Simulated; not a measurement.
Input (r2SCAN/def2-TZVPD):

Input:
```yaml
crystal:
  periodic: [false, false, false]
  atoms:
    - {symbol: C, position_ang: [2.36965666, -0.52471187, -0.39499928]}
    - {symbol: C, position_ang: [1.61081830, -0.36530381, 0.74606651]}
    - {symbol: C, position_ang: [0.26508297, -0.04705109, 0.81934645]}
    - {symbol: C, position_ang: [-0.66012680, 0.18680300, -0.33184450]}
    - {symbol: C, position_ang: [-1.32485858, 1.56589275, -0.21928067]}
    - {symbol: C, position_ang: [-1.72058644, -0.92316211, -0.40282830]}
    - {symbol: H, position_ang: [1.95412368, -0.40820624, -1.38628372]}
    - {symbol: H, position_ang: [3.41883872, -0.77489709, -0.32929383]}
    - {symbol: H, position_ang: [2.12142488, -0.50527830, 1.69471695]}
    - {symbol: H, position_ang: [-0.18282802, 0.03293998, 1.80563376]}
    - {symbol: H, position_ang: [-0.08872794, 0.16394360, -1.26251881]}
    - {symbol: H, position_ang: [-2.00048763, 1.73994006, -1.05962582]}
    - {symbol: H, position_ang: [-1.90957198, 1.63821663, 0.70139337]}
    - {symbol: H, position_ang: [-0.57969741, 2.36246614, -0.20756530]}
    - {symbol: H, position_ang: [-2.39759888, -0.75782730, -1.24409374]}
    - {symbol: H, position_ang: [-1.25593820, -1.90267630, -0.52226280]}
    - {symbol: H, position_ang: [-2.31945399, -0.94342238, 0.51113858]}
basis:
  gaussian:
    orbitals: def2-TZVPD
hamiltonian:
  xc: {name: r2SCAN}
magnetization: {spin_polarized: true, initial_magnetization: 1}
output: {forces: true}
```

Output:

```
Functional definition: r2SCAN
integrals: 0.29 GiB planned
1605 factors; their error is unknown
0.50 GiB of the device are held for the grids
1.97 GiB of device memory are held for the factors and their scratch space
mean field: 2.68 GiB planned
mean field evaluation 1: about -6381.6008 eV, gradient 5.9e1 eV
mean field evaluation 2: about -6366.4343 eV, gradient 7.8e1 eV
mean field evaluation 4: about -6398.1378 eV, gradient 8.7e0 eV
mean field evaluation 8: about -6398.5589 eV, gradient 3.2e-1 eV
mean field evaluation 16: about -6398.4785 eV, gradient 4.4e-3 eV
mean field -6398.47844745 eV, -235.1397458992 hartree, gradient 4.1e-5 eV, S^2 0.793293; 0 other end points of the search recorded, 0 dependent functions left out
the calculation of the forces begins
reference -6398.47846693 eV, -235.1397466153 hartree; 24, 23 occupied and 297, 298 virtual orbitals, 1605 factors
Total energy: -6398.47846693 eV, -235.1397466153 hartree
Atom 0 at     2.369657    -0.524712    -0.394999 Å, force     0.025236    -0.005347    -0.042965 eV/Å
Atom 1 at     1.610818    -0.365304     0.746067 Å, force     0.024506    -0.005112     0.022763 eV/Å
Atom 2 at     0.265083    -0.047051     0.819346 Å, force    -0.102147     0.024772    -0.092661 eV/Å
Atom 3 at    -0.660127     0.186803    -0.331844 Å, force    -0.060664     0.005844     0.061455 eV/Å
Atom 4 at    -1.324859     1.565893    -0.219281 Å, force     0.032072    -0.084913     0.001708 eV/Å
Atom 5 at    -1.720586    -0.923162    -0.402828 Å, force     0.056442     0.071094     0.013237 eV/Å
Atom 6 at     1.954124    -0.408206    -1.386284 Å, force    -0.026132     0.007210    -0.062095 eV/Å
Atom 7 at     3.418839    -0.774897    -0.329294 Å, force     0.054559    -0.013934     0.010129 eV/Å
Atom 8 at     2.121425    -0.505278     1.694717 Å, force     0.034590    -0.009029     0.064847 eV/Å
Atom 9 at    -0.182828     0.032940     1.805634 Å, force    -0.049600     0.008625     0.077279 eV/Å
Atom 10 at    -0.088728     0.163944    -1.262519 Å, force     0.052023    -0.002508    -0.074684 eV/Å
Atom 11 at    -2.000488     1.739940    -1.059626 Å, force    -0.027113    -0.001189    -0.032742 eV/Å
Atom 12 at    -1.909572     1.638217     0.701393 Å, force    -0.022245    -0.008195     0.040633 eV/Å
Atom 13 at    -0.579697     2.362466    -0.207565 Å, force     0.031651     0.030990     0.003678 eV/Å
Atom 14 at    -2.397599    -0.757827    -1.244094 Å, force    -0.024296     0.014730    -0.031838 eV/Å
Atom 15 at    -1.255938    -1.902676    -0.522263 Å, force     0.021202    -0.041294    -0.002251 eV/Å
Atom 16 at    -2.319454    -0.943422     0.511139 Å, force    -0.020084     0.008254     0.043506 eV/Å
Dipole moment:    -0.081601     0.016815    -0.025731 e Å
```

It need not be the lowest isomer of its formula.
